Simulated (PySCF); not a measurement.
CH6Cl2OSi2, SMILES [SiH2]([Si](Cl)(Cl)C)O. Atoms are numbered in the order given.

```xyz
12

C      1.7382    -1.1756    -0.8308
Si     0.5017     0.0085    -0.1045
Cl     1.3357     1.9058    -0.0515
Cl     0.1214    -0.6047     1.8608
Si    -1.6472     0.0372    -1.0287
O     -2.3617    -1.3926    -0.5396
H      1.3123    -2.1903    -0.8578
H      2.6551    -1.1918    -0.2224
H      1.9997    -0.8729    -1.8563
H     -2.3594     1.2552    -0.5321
H     -1.6397     0.0340    -2.5175
H     -2.2378    -1.5981     0.3943
```

Geometry optimised at PBE0-D3(BJ)/def2-SVP. This is a generated structure with no PubChem entry under its InChIKey; it may be hypothetical. The values are those of a single conformer.

Method: PySCF with HF/def2-TZVP.

ESP charges are fitted to the potential on shells at 1.4 to 2.0 van der Waals radii. Atomic charges (e):

```json
[
 {"atom": "C1", "Mulliken": "-0.48", "IAO": "-0.71", "meta-Löwdin": "-0.57", "ESP fit": "-0.61"},
 {"atom": "Si2", "Mulliken": "0.65", "IAO": "0.94", "meta-Löwdin": "0.86", "ESP fit": "0.30"},
 {"atom": "Cl3", "Mulliken": "-0.31", "IAO": "-0.36", "meta-Löwdin": "-0.34", "ESP fit": "-0.17"},
 {"atom": "Cl4", "Mulliken": "-0.34", "IAO": "-0.38", "meta-Löwdin": "-0.37", "ESP fit": "-0.18"},
 {"atom": "Si5", "Mulliken": "0.46", "IAO": "0.91", "meta-Löwdin": "0.79", "ESP fit": "0.52"},
 {"atom": "O6", "Mulliken": "-0.65", "IAO": "-0.86", "meta-Löwdin": "-0.81", "ESP fit": "-0.63"},
 {"atom": "H7", "Mulliken": "0.14", "IAO": "0.15", "meta-Löwdin": "0.12", "ESP fit": "0.18"},
 {"atom": "H8", "Mulliken": "0.14", "IAO": "0.15", "meta-Löwdin": "0.12", "ESP fit": "0.20"},
 {"atom": "H9", "Mulliken": "0.13", "IAO": "0.15", "meta-Löwdin": "0.12", "ESP fit": "0.18"},
 {"atom": "H10", "Mulliken": "-0.05", "IAO": "-0.18", "meta-Löwdin": "-0.14", "ESP fit": "-0.12"},
 {"atom": "H11", "Mulliken": "-0.05", "IAO": "-0.17", "meta-Löwdin": "-0.13", "ESP fit": "-0.07"},
 {"atom": "H12", "Mulliken": "0.35", "IAO": "0.37", "meta-Löwdin": "0.36", "ESP fit": "0.39"}
]
```

Computed Mayer and Wiberg (Löwdin basis) orders of the bonds:
```csv
bond,Mayer,Wiberg
C1–Si2,1.00,1.23
Si2–Cl3,1.06,1.75
Si2–Cl4,1.00,1.67
Si2–Si5,0.96,1.02
Si5–O6,1.05,1.61
C1–H7,0.95,0.90
C1–H8,0.95,0.90
C1–H9,0.95,0.90
Si5–H10,0.95,0.94
Si5–H11,0.96,0.94
O6–H12,0.86,1.02
```
